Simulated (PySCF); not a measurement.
Isomers of C3H3F3SSi.

All values: CAM-B3LYP/def2-SVPD (PySCF) at GFN2-xTB geometries, gas phase, one conformer each. Core orbitals are frozen in the response; Δα² is half the sum of the squared differences of the principal polarisabilities.

(1) Rank by polarisability anisotropy Δα, lowest first.
A. `[CH:1]#[C:2][Si@H:3]([SH:4])[C:5]([F:6])([F:7])[F:8]` with C2–Si3–S4–H -91°
B. `[F:1][C:2]([F:3])([F:4])[C:5]#[C:6][SiH2:7][SH:8]` with C6–Si7–S8–H -58°
C. `CC(=C=S)[Si](F)(F)F`
D. `[F:1][C:2](=[C:3]=[S:4])[SiH2:5][CH:6]([F:7])[F:8]` with F1–C2–Si5–C6 180°, C2–Si5–C6–F7 58°
E. `[F:1][SiH2:2][C@H:3]([F:4])[C:5]([F:6])=[C:7]=[S:8]` with F1–Si2–C3–F4 -169°, Si2–C3–C5–F6 31°

(2) Rank by dipole moment, lowest first.
A. `[F:1][SiH2:2][C@H:3]([F:4])[C:5]([F:6])=[C:7]=[S:8]` with F1–Si2–C3–F4 -169°, Si2–C3–C5–F6 31°
B. `[F:1][C:2]([F:3])([F:4])[C:5]#[C:6][SiH2:7][SH:8]` with C6–Si7–S8–H -58°
C. `CC(=C=S)[Si](F)(F)F`
D. `[F:1][C:2](=[C:3]=[S:4])[SiH2:5][CH:6]([F:7])[F:8]` with F1–C2–Si5–C6 180°, C2–Si5–C6–F7 58°

## Answers

(1) A (4.13 Å³), B (5.92 Å³), D (8.01 Å³), C (8.38 Å³), E (10.26 Å³).

(2) A (0.91 D), D (2.11 D), B (2.42 D), C (2.83 D).

All values together:

```tsv
SMILES	μ (D)	HOMO (eV)	LUMO (eV)	α (Å³)	Δα (Å³)
C#C[Si@H](S)C(F)(F)F	2.18	-9.35	-0.07	12.13	4.13
F[SiH2][C@H](F)C(F)=C=S	0.91	-8.20	-2.16	13.03	10.26
FC(F)(F)C#C[SiH2]S	2.42	-9.22	-0.34	12.61	5.92
FC(=C=S)[SiH2]C(F)F	2.11	-7.98	-2.04	12.87	8.01
CC(=C=S)[Si](F)(F)F	2.83	-8.35	-1.61	12.02	8.38
```

Conformers: `[CH:1]#[C:2][Si@H:3]([SH:4])[C:5]([F:6])([F:7])[F:8]` with C2–Si3–S4–H -91°; `[F:1][SiH2:2][C@H:3]([F:4])[C:5]([F:6])=[C:7]=[S:8]` with F1–Si2–C3–F4 -169°, Si2–C3–C5–F6 31°; `[F:1][C:2]([F:3])([F:4])[C:5]#[C:6][SiH2:7][SH:8]` with C6–Si7–S8–H -58°; `[F:1][C:2](=[C:3]=[S:4])[SiH2:5][CH:6]([F:7])[F:8]` with F1–C2–Si5–C6 180°, C2–Si5–C6–F7 58°.

Timing: 5 timed runs behind this (TDDFT CAM-B3LYP/def2-SVPD; inputs of 11 atoms) needed 50 to 76 s of wall time each (median 73 s), on one thread of Arm Neoverse N1 or Arm Neoverse V1. The hosts were shared, so the times are rough.
